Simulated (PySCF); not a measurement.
# Ionisation energy along the 7-electron series

Calculated with PySCF 2.14 and a two-component X2C-1e Hamiltonian (Gaussian nucleus, no Breit or QED terms), each ion in its own even-tempered basis scaled to its charge; GMP2 freezes nothing and drops the highest virtual spinors. Values in eV. NIST values: (m) measured, (s) semi-empirical, (t) theoretical.

```json
{"ion": "Po⁷⁷⁺", "configuration": "[He] 2s2 2p3", "GHF (spin-free)": "22663.8", "GMP2 (spin-free)": "22664.1", "GHF (screened spin-orbit)": "21881.8", "GMP2 (screened spin-orbit)": "21882.2", "NIST": "21860 ± 120 (t)"}
{"ion": "At⁷⁸⁺", "configuration": "[He] 2s2 2p3", "GHF (spin-free)": "23267.3", "GMP2 (spin-free)": "23267.6", "GHF (screened spin-orbit)": "22446.4", "GMP2 (screened spin-orbit)": "22446.9", "NIST": "22420 ± 120 (t)"}
{"ion": "Rn⁷⁹⁺", "configuration": "[He] 2s2 2p3", "GHF (spin-free)": "23880.0", "GMP2 (spin-free)": "23880.3", "GHF (screened spin-orbit)": "23018.7", "GMP2 (screened spin-orbit)": "23019.3", "NIST": "22990 ± 140 (t)"}
```

Between Z = 84 and Z = 86 the GMP2 (screened spin-orbit) value grows as Z to the power 2.15.
